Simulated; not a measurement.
## Ligand exchange: NaBr + SiH(CH3)2I → NaI + SiH(CH3)2Br

Species: NaBr, singlet; SiH(CH3)2I, singlet; NaI (Sodium Iodide), singlet; SiH(CH3)2Br, singlet. The partners trade Br for I: Na–Br and Si–I bonds give way to Na–I and Si–Br.

Shapes, held fixed at every level: PBE0-D4/def2-TZVP. Programs: an electronic-structure code. The zero-point and thermal change to 298 K, harmonic and unscaled (PBE0-D4/def2-TZVP), is +0.3 kJ/mol.

```
                level                    kind  ΔH(298 K) (kJ/mol)  less CCSD(T)/def2-TZVPP core time (sum over the molecules)
     SPW92/def2-TZVPP                     LDA               -18.9                     +0.5                               11 s
 r2SCAN-D4/def2-TZVPP                meta-GGA               -19.3                     +0.1                               35 s
  BHLYP-D4/def2-TZVPP           global hybrid               -20.4                     -1.0                               26 s
   PBE0-D4/def2-TZVPP           global hybrid               -18.8                     +0.6                               26 s
r2SCAN0-D4/def2-TZVPP           global hybrid               -20.7                     -1.3                               38 s
   wB97X-V/def2-TZVPP  range-separated hybrid               -19.9                     -0.5                               59 s
         MP2/def2-SVP     perturbation theory               -25.0                     -5.6                                  –
   CCSD(T)/def2-TZVPP   coupled cluster or CI               -19.4                      0.0                             16 min
```

The highest level, CCSD(T)/def2-TZVPP, gives ΔH(298 K) = -19.4 kJ/mol; the levels span -25.0 to -18.8. The column of differences is taken from that level and isn't an error. No measured value is set beside it here. For atoms past krypton def2 sets carry core potentials with scalar relativity. Relativity is left out for Br unless named. Correlated rows may include outer-core shells of Br, I, Na, which these sets cover unevenly. Core time is wall time times threads, on shared x86 and Arm servers, and rough.

Cost: 36 timed runs behind this (inputs of 2 to 11 atoms) took 0.4 s to 3.8 min of wall time each (median 2.4 s), on 2 to 4 threads of various AMD EPYC, Arm Neoverse and Intel Xeon processors (where recorded). For example: PBE0-D4/def2-TZVPP single point (4 runs), 0.75 to 3.5 s each; r2SCAN-D4/def2-TZVPP single point (4 runs), 1.2 to 6 s each; wB97X-V/def2-TZVPP single point (4 runs), 2.1 to 9 s each; PBE0-D4/def2-TZVP vibrational analysis (4 runs), 8.5 s to 2.9 min each. Each time covers all that its run computed. Some hosts were shared, so the times are rough. The program was a development build.
